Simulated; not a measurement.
A set of 12 reactions (redistribution), with CCSD(T)/CBS values in kJ/mol:

| reaction | ΔE |
| --- | --- |
| `C[NH][Al]([CH3])[F]` + `F[SiH2]C[TeH]` → `[CH3][Al]([F])[SiH2]F` + `CNC[TeH]` | 181.8 |
| `B[Se]CC` + `C[CH](C)[GeH3]` → `B[CH](C)[GeH3]` + `CC[Se]C` | 80.6 |
| `BS[SiH](C)Cl` + `F[SiH](Cl)[S][GeH3]` → `C[Si@@H](Cl)S[Si@@H](F)Cl` + `B[S][GeH3]` | -1.5 |
| `[SiH3][NH][AlH][SiH2]Cl` + `C=C[SiH2]S` → `C=[CH][AlH][SiH2]Cl` + `[SiH3]N[SiH2]S` | 38.3 |
| `[SiH3]C[SiH2]C=S` + `SB(Cl)Cl` → `[SiH3]C[SiH2]Cl` + `S=CB(S)Cl` | -32.2 |
| `NC[SiH2]Cl` + `CC([SiH3])I` → `NC[SiH](Cl)I` + `CC[SiH3]` | -119.0 |
| `CB(F)C=O` + `S[CH2][ZnH]` → `O=CBF` + `[CH3][Zn][CH2]S` | 20.4 |
| `C[SiH](Cl)Cl` + `B[S][GaH][SiH3]` → `BS[SiH](C)Cl` + `[SiH3][GaH][Cl]` | 6.9 |
| `C[N](C)[Mg][OH]` + `[SiH3][N]([SiH3])[GeH]` → `[OH][Mg][N]([SiH3])[SiH3]` + `C[N](C)[GeH]` | -66.6 |
| `C[SiH2][SiH](C)F` + `BSCO` → `BS[SiH2]C` + `C[SiH](F)CO` | -86.2 |
| `O[Si]([SiH3])(Cl)Br` + `BCB` → `B[Si](O)([SiH3])Cl` + `BCBr` | 198.7 |
| `C=C[SiH2][SiH3]` + `BC(=C)[NH][GeH3]` → `BC(=C)[SiH2][SiH3]` + `C=C[NH][GeH3]` | 3.0 |

Gas-phase electronic energies from the program, PBE0-D4/def2-TZVP geometries. CBS: MP2 limit from def2 TZ/QZ plus the TZ coupled-cluster correction, frozen cores. Functionals use def2-TZVPP. def2 core potentials past Kr. For Br, Ga, Ge, I, Mg, Se, Te outer-core shells are correlated without core-valence functions, which leaves a few kJ/mol of doubt a bond. Scalar relativity is left out up to krypton. Each species was taken in one conformer, which may not be the lowest. Close contacts that the SMILES don't draw, and that count in the energies: Cl···B 2.33 Å in `B[Si](O)([SiH3])Cl`; Br···B 2.32 Å in `BCBr`.

Question: Give the mean, mean absolute and largest difference (level minus CCSD(T)/CBS, kJ/mol) for: PBE-D4, r2SCAN-D4, PBE0-D4, ωB97X-V, PBE, PBE0, SCS-MP2/def2-TZVPP, CCSD/def2-TZVPP, HF/def2-QZVPP, MP2/def2-QZVPP, SCS-MP2/def2-QZVPP, HF/CBS(def2), MP2/CBS(def2), CCSD/CBS(def2). (Estimate.)

Answer: the program gave:
```csv
level,mean,mean absolute,largest
PBE-D4,-2.7,9.2,-30.8
r2SCAN-D4,-1.0,4.5,11.2
PBE0-D4,-2.0,6.6,-17.2
ωB97X-V,-0.5,4.1,-9.2
PBE,-3.5,9.0,-31.4
PBE0,-2.6,6.6,-19.5
SCS-MP2/def2-TZVPP,0.0,2.4,5.2
CCSD/def2-TZVPP,0.1,1.5,4.0
HF/def2-QZVPP,0.6,9.8,47.9
MP2/def2-QZVPP,0.0,3.4,11.3
SCS-MP2/def2-QZVPP,0.0,2.9,8.3
HF/CBS(def2),0.6,9.8,48.0
MP2/CBS(def2),0.1,3.9,11.8
CCSD/CBS(def2),0.3,2.0,9.9
```

The largest T1 diagnostic in the set is 0.016, for `C[N](C)[GeH]` (customary mark 0.02).

CCSD(T)/CBS is a level of theory with its own doubt, and the functionals carry their triple-zeta basis error, so these figures describe this set and don't rank the functionals.

Wall times of runs on species here (5 to 14 atoms): PBE-D4/def2-TZVPP single point (47 runs), 0.9 to 14 s each on 2 to 4 threads, plus one NVIDIA H100 GPU for 2 of the runs; wB97X-V/def2-TZVPP single point (47 runs), 2.5 to 32 s each on 2 to 4 threads, plus one NVIDIA H100 GPU for 2 of the runs; CCSD(T)/def2-QZVPP single point, 25 s on one NVIDIA H100 GPU, with 2 threads; CCSD(T)/def2-TZVPP single point (45 runs), 6 s to 17 min each on 2 to 4 threads, plus one NVIDIA H100 GPU for 5 of the runs. They ran on various AMD EPYC, Arm Neoverse and Intel Xeon processors (where recorded). Some hosts and some GPUs were shared, and the program was a development build.
